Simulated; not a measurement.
Results of a calculation; reference values are marked as such.
The iodine ion I9+, 44 electrons, occupied as [Ar] 3d10 4s2 4p4 4d8 4f2 (not the ground configuration).

Level of theory: scalar-relativistic Kohn-Sham, PBE, spin-polarised, spherical densities, finite nucleus; open shells are filled with parallel spins first (spin-orbit coupling, left out, can overturn this in heavy ions); Fermi nuclear charge, rms radius 4.75 fm (a radial shooting solver on a logarithmic mesh with Libxc functionals).

Energy parts (hartree):
part                        energy
total                  -7080.90786
kinetic                 7433.42648
electron-nucleus      -16881.07946
Hartree                 2542.34537
exchange-correlation    -175.60025

Orbitals (lengths in bohr, moments of r in powers of bohr; r(90%) holds 90 % of the orbital's charge):
| orbital | occ. | eigenvalue (hartree) | <r^2> | r(90%) |
|---|---|---|---|---|
| 1s up | 1 | -1218.415 | 0.001005 | 0.0490 |
| 1s down | 1 | -1218.388 | 0.001005 | 0.0490 |
| 2s up | 1 | -193.4118 | 0.01618 | 0.181 |
| 2s down | 1 | -193.3675 | 0.01618 | 0.181 |
| 2p up | 3 | -174.2585 | 0.01281 | 0.167 |
| 2p down | 3 | -174.2117 | 0.01281 | 0.167 |
| 3s up | 1 | -43.67920 | 0.1124 | 0.461 |
| 3s down | 1 | -43.62345 | 0.1122 | 0.460 |
| 3p up | 3 | -37.46903 | 0.1125 | 0.467 |
| 3p down | 3 | -37.40772 | 0.1122 | 0.467 |
| 3d up | 5 | -28.18405 | 0.09784 | 0.451 |
| 3d down | 5 | -28.11698 | 0.09755 | 0.451 |
| 4s up | 1 | -12.19589 | 0.5888 | 1.04 |
| 4s down | 1 | -11.92724 | 0.5900 | 1.04 |
| 4p up | 3 | -10.18979 | 0.6624 | 1.11 |
| 4p down | 1 | -9.92420 | 0.6658 | 1.11 |
| 4d up | 5 | -7.21359 | 0.8173 | 1.25 |
| 4d down | 3 | -6.96130 | 0.8296 | 1.27 |
| 4f up | 2 | -4.07811 | 1.266 | 1.63 |
| 4f down | 0 | -3.86545 | 1.342 | 1.69 |
| 5s up | 0 | -4.86127 | 2.557 | 2.13 |
| 5s down | 0 | -4.73837 | 2.608 | 2.15 |
| 5p up | 0 | -4.21363 | 3.013 | 2.31 |
| 5p down | 0 | -4.10303 | 3.071 | 2.33 |

The highest occupied level is 4f up at -110.97 eV. The configuration is held as typed, so some empty levels lie below it. The spin density at the nucleus is -5.944 e/bohr^3 (1s -3.255, 2s -1.397, 3s -0.696, 4s -0.597). Spin moment in Bohr magnetons: 6.

Cost: the calculation behind this took 0.28 s on one thread (processor not recorded).
